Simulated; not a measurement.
Numerical settings for neutral oganesson, [Rn] 5f14 6d10 7s2 7p6. Calculated with a radial shooting solver on a logarithmic mesh with Libxc functionals: scalar-relativistic Kohn-Sham, PBE, spin-unpolarised, spherical densities, finite nucleus; Fermi nuclear charge, rms radius 6.14 fm (estimated from 0.836 A^(1/3) + 0.57 fm). The defaults (mesh step 0.008 in ln r, mesh end at 40 bohr or more with all orbitals vanishing there, Anderson mixing 0.5 over 9 steps, residual threshold near 1e-9 with the energy settled to 1e-9 hartree or 1e-11 of itself, here a cap of 95 iterations) give E = -54157.153 hartree and 7p at -7.114 eV in 14 iterations. Run on one thread of a shared host, so times are rough (Arm Neoverse V2): 0.18 s of CPU time, 0.18 s wall, 14 iterations on 2440 mesh points. Changes against that run (0 stands for a change within the tolerance of the run):

setting                     iterations         converged  E (mhartree)  e(7p) (meV)  CPU (s)
mesh step in ln r 0.012             14               yes             0            0     0.12
mesh step in ln r 0.12               2                no      diverged            -     0.01
mesh step in ln r 0.05              14               yes         +1.62            0     0.04
mesh end (bohr) 1                   14  level above zero     +7.12e+05    +1.63e+06     0.15
mesh end (bohr) 8                   14               yes          +2.5         +103     0.17
residual threshold 0.1              11               yes             0      -0.0976     0.16
residual threshold 0.001            11               yes             0      -0.0976     0.16
mixing 1.5                          15               yes             0            0      0.2
linear mixing, mixing 0.5           31               yes             0            0     0.33
linear mixing, mixing 0.05          95                no         -81.7          -27      1.2
mixing history 20                   16               yes             0            0      0.2
iteration cap 3                      3                no     -1.18e+03         -682     0.06

Settled on a wrong energy, with an occupied level pushed above zero by the early mesh end: mesh end (bohr) 1 (+712 hartree). Apart from these: settings that end as converged yet miss the energy by more than 1 mhartree: mesh step in ln r 0.05 (+0.00162 hartree); mesh end (bohr) 8 (+0.0025 hartree). A mesh that ends early acts as a hard wall.
